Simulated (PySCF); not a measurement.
Symmetry of computed structures. Computed with PBE0/pcSseg-1 in PySCF (dipole) on a GFN2-xTB geometry, gas phase. The symmetry is that of the one conformer found, every atom within 0.08 Å of its image; none is proved a minimum here.

**Question.** `[CH3:1][CH:2]([CH3:3])[c:4]1[cH:5][n:6][n:7][n:8][c:9]1[Cl:10]` with C1–C2–C4–C5 93°: symmetry, top, dipole?

**Answer.** C1; asymmetric top; symmetry number 1; this conformer is chiral (no improper operation); dipole 5.70 D.

**Question.** What symmetry has `[CH3:1][c:2]1[n:3][n:4][cH:5][cH:6][c:7]1[C:8]([F:9])([F:10])[F:11]` with H–C1–C2–N3 0° (nearest H)?

**Answer.** Cs; asymmetric top; symmetry number 1; 2 operations, which sort the 16 atoms into 14 sets; dipole 1.99 D, in the ab plane, which is the mirror.

**Question.** `[CH2:1]=[N:2][CH2:3][Si:4]([SiH3:5])([SiH3:6])[CH2:7][F:8]` with C1–N2–C3–Si4 108°, N2–C3–Si4–Si5 173°, C3–Si4–C7–F8 -175°: symmetry, top, dipole?

**Answer.** C1; asymmetric top; symmetry number 1; this conformer is chiral (no improper operation); dipole 2.45 D; A, B, C = 1168, 774.1, 710.7 MHz.

**Question.** `[CH3:1][O:2]/[C:3]([CH3:4])=[C:5](\[O:6][CH3:7])[C:8](=[O:9])[Cl:10]` with C1–O2–C3–C4 5°, C3–C5–O6–C7 -87°, C3–C5–C8–O9 0°: symmetry, top, dipole?

**Answer.** C1; asymmetric top; symmetry number 1; this conformer is chiral (no improper operation); dipole 6.06 D; A, B, C = 1920, 765.9, 571.4 MHz.

Timing: 4 timed runs behind this (PBE0/pcSseg-1 NMR shielding; inputs of 16 to 20 atoms) took 49 to 94 s of wall time each, on one thread of Arm Neoverse N1 or Arm Neoverse V1 (where recorded). Some hosts were shared with other jobs, which can slow a run.
